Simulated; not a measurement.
Reactions of B$_{2}$GeH$_{7}$N (`[BH2][GeH2][BH]N`).

Computed with an electronic-structure code on PBE0-D4/def2-TZVP structures; ΔE is electronic, products minus reactants. CBS: MP2 limit from def2 TZ/QZ plus the TZ coupled-cluster correction, frozen cores. This one scheme is used for every species. Functionals use def2-TZVPP. For As, Ge outer-core shells are correlated without core-valence functions, which leaves a few kJ/mol of doubt a bond. Scalar relativity is left out up to krypton. One conformer a species, not always the lowest.

```
                                                              reaction  ωB97X-V (kJ/mol)  PBE0-D4 (kJ/mol)  HF/CBS(def2) (kJ/mol)
`[BH2][GeH2][BH]N` + `[OH][GeH2][F]` → `B[O][GeH2][F]` + `N[BH][GeH3]`              -149              -142                   -163
`[BH2][GeH2][BH]N` + `[SiH3]C[AsH2]` → `B[AsH]C[SiH3]` + `N[BH][GeH3]`               -32               -34                    -29
         `[BH2][GeH2][BH]N` + `C[SiH2]N` → `BN[SiH2]C` + `N[BH][GeH3]`              -153              -151                   -157
               `[BH2][GeH2][BH]N` + `C=CCN` → `BNCC=C` + `N[BH][GeH3]`              -174              -173                   -173
                   `[BH2][GeH2][BH]N` + `CCO` → `BOCC` + `N[BH][GeH3]`              -163              -157                   -171
                       `[BH2][GeH2][BH]N` + CH₄ → `BC` + `N[BH][GeH3]`               -10                -6                    -18
```

Q: Give the CCSD(T)/CBS values in the same order. (Estimate.)

A: Computed: -144, -32, -149, -169, -158, -3 kJ/mol.

Largest T1 diagnostic: 0.014, for `B[AsH]C[SiH3]`.

Wall-clock times of runs on species here (5 to 13 atoms): PBE0-D4/def2-TZVPP single point (14 runs), 0.25 to 5.5 s each; PBE0-D4/def2-TZVP vibrational analysis (13 runs), 1.7 s to 3.8 min each. They ran on 2 to 4 threads of various AMD EPYC and Arm Neoverse processors (where recorded). Some hosts were shared, and the program was a development build.
